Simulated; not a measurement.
trans-Co(H2O)2(malonaldehydate)2 (C₆H₁₀CoO₆). Charge 0, multiplicity 4. Geometry PBE-D4/def2-SVP, basis def2-TZVP.

```xyz
23

C     0.476   -2.649   -1.162
C     0.137   -3.308    0.039
C    -0.455   -2.661    1.144
C    -0.475    2.649    1.162
C    -0.134    3.308   -0.037
C     0.457    2.661   -1.143
Co   -0.002   -0.001   -0.002
O    -2.045    0.078   -0.818
O     2.041   -0.077    0.817
O     0.351   -1.407   -1.417
O    -0.726   -1.421    1.252
O    -0.355    1.406    1.415
O     0.725    1.420   -1.253
H    -2.436   -0.520   -0.148
H    -1.870   -0.517   -1.577
H     1.863    0.516    1.575
H     2.431    0.522    0.147
H     0.879   -3.286   -1.990
H     0.298   -4.394    0.098
H    -0.738   -3.306    2.014
H    -0.878    3.285    1.991
H    -0.291    4.395   -0.095
H     0.744    3.307   -2.012
```

```json
{"run": "A", "HOMO (eV)": "-6.63", "LUMO (eV)": "-1.31"}
{"run": "B", "HOMO (eV)": "-6.33", "LUMO (eV)": "-1.38"}
{"run": "C", "HOMO (eV)": "-4.54", "LUMO (eV)": "-2.99"}
{"run": "D", "HOMO (eV)": "-4.12", "LUMO (eV)": "-3.58"}
```

Single mean-field runs in def2-TZVP are fitted with def2-universal-jkfit. Another isomer (quartet) lies 0.14 eV lower at PBE0-D4/def2-TZVP; other spin states weren't run for this one.

HOMO and LUMO are taken over both spins.

Q: The runs used PBE, PBE0, r2SCAN, r2SCAN0. Estimate which is which.

A: A r2SCAN0 (25 % exact exchange); B PBE0 (25 % exact exchange); C r2SCAN (0 % exact exchange); D PBE (0 % exact exchange). Exact exchange lowers occupied and raises empty levels; among semilocal functionals meta-GGAs tend to open the gap a little, and such runs are hard to tell apart. The gap grows from 0.54 eV (PBE) to 5.32 eV (r2SCAN0).

Time and hardware: 4 timed runs behind this (inputs of 23 atoms) took 10 to 18 s of wall time each, on one NVIDIA H100 GPU, with 2 threads of AMD EPYC 7R13. Among them: PBE0-D4/def2-TZVP single point, 13 s; PBE-D4/def2-TZVP single point, 14 s. Launch command: `dft run in.yaml --threads 2 --pin off --events-out ev --progress --plain --max-ram 22528MiB --backend cuda --devices 0, --max-vram 18GiB`. The times give a sense of scale, and aren't a controlled comparison. The hosts and some GPUs were shared with other jobs. The program was a development build.
